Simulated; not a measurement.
Valence configurations of At I. Method: scalar-relativistic Kohn-Sham, r2SCAN, spin-polarised, spherical densities, finite nucleus; open shells are filled with parallel spins first (spin-orbit coupling, left out, can overturn this in heavy ions); meta-GGA in the generalised Kohn-Sham scheme; Fermi nuclear charge, rms radius 5.5391 fm; computed with a radial shooting solver on a logarithmic mesh with Libxc functionals. Energies are relative to [Hg] 6p5; eigenvalues in eV for spin up.

| valence | E (eV) | moment (Bohr magnetons) | e(4f) | e(5d) | e(6p) | e(6s) |
|---|---|---|---|---|---|---|
| [Hg] 6p5 | 0.000 | 1 | -196.60 | -40.648 | -7.287 | -20.292 |
| [Xe] 4f14 5d10 6s1.5 6p5.5 | 6.497 | 1 | -197.50 | -41.519 | -7.629 | -20.928 |
| [Xe] 4f14 5d10 6s1 6p6 | 12.954 | 1 | -198.40 | -42.385 | -7.979 | -21.560 |
| [Xe] 4f14 5d9 6s2 6p6 | 35.336 | 1 | -203.35 | -45.738 | -8.020 | -22.067 |
| [Xe] 4f13.5 5d10 6s2 6p5.5 | 97.374 | 1 | -207.78 | -44.051 | -7.667 | -21.240 |
| [Xe] 4f13 5d10 6s2 6p6 | 199.52 | 1 | -219.11 | -47.490 | -8.039 | -22.170 |

NIST lists [Hg] 6p5 as the ground configuration; this level of theory agrees among the configurations tried. The energies are those of spherical high-spin densities, not of single terms.

Time and hardware: 6 timed runs behind this took 0.25 to 0.27 s of wall time each (median 0.26 s), on one thread (processor not recorded).
